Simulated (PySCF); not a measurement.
The multiplicity was assumed; other spin states weren't computed. def2 core potentials replace the inner electrons of Ru.

Excitations are Tamm–Dancoff values on a coarser integration grid. The basis has no diffuse functions, so Rydberg states are missing or too high.

**H14N4O3RuS (charge +2) (charge 2, multiplicity 1)**

Computed with PySCF with TPSSh-D3(BJ)/def2-TZVP // PBE-D3(BJ)/def2-SVP.

* **HOMO**: -14.19 eV
* **LUMO**: -10.61 eV
* **HOMO–LUMO gap**: 3.58 eV
* **S1 excitation (TDA)**: 2.93 eV
* **S1 oscillator strength**: 0.000
* **T1 excitation (TDA)**: 2.38 eV
* **S1–T1 gap (TDA)**: 0.55 eV
* **charge on the central atom (Mulliken)**: 0.38 e
* **total energy**: -946.0251 Ha
* **cost**: about 2.7 core-hours (a rough figure)

Bonds (Å): Ru1–N2 2.175, Ru1–N6 2.175, Ru1–N10 2.159, Ru1–N14 2.168, Ru1–O18 2.275, Ru1–S21 2.125, N2–H3 1.038, N2–H4 1.034, N2–H5 1.034, N6–H7 1.034, N6–H8 1.034, N6–H9 1.038, N10–H11 1.035, N10–H12 1.035, N10–H13 1.034, N14–H15 1.034, N14–H16 1.035, N14–H17 1.034, O18–H19 0.978, O18–H20 0.978, S21–O22 1.482, S21–O23 1.481. Angles (°): N2–Ru1–N6 179.4, N2–Ru1–N10 92.4, N2–Ru1–N14 87.5, N2–Ru1–O18 90.4, N2–Ru1–S21 89.7, N6–Ru1–N10 87.5, N6–Ru1–N14 92.7, N6–Ru1–O18 90.2, N6–Ru1–S21 89.7, N10–Ru1–N14 174.5, N10–Ru1–O18 84.9, N10–Ru1–S21 93.1, N14–Ru1–O18 89.6, N14–Ru1–S21 92.4, O18–Ru1–S21 178.0, Ru1–N2–H3 109.4, Ru1–N2–H4 115.5, Ru1–N2–H5 115.8, H3–N2–H4 105.0, H3–N2–H5 105.2, H4–N2–H5 104.9, Ru1–N6–H7 115.3, Ru1–N6–H8 116.0, Ru1–N6–H9 109.4, H7–N6–H8 104.9, H7–N6–H9 105.1, H8–N6–H9 105.1, Ru1–N10–H11 110.0, Ru1–N10–H12 114.5, Ru1–N10–H13 115.5, H11–N10–H12 106.1, H11–N10–H13 105.5, H12–N10–H13 104.4, Ru1–N14–H15 112.1, Ru1–N14–H16 113.5, Ru1–N14–H17 115.2, H15–N14–H16 105.7, H15–N14–H17 105.2, H16–N14–H17 104.3, Ru1–O18–H19 126.1, Ru1–O18–H20 125.7, H19–O18–H20 105.8, Ru1–S21–O22 119.5, Ru1–S21–O23 119.7, O22–S21–O23 120.8.
Charge +2, spin multiplicity 1.
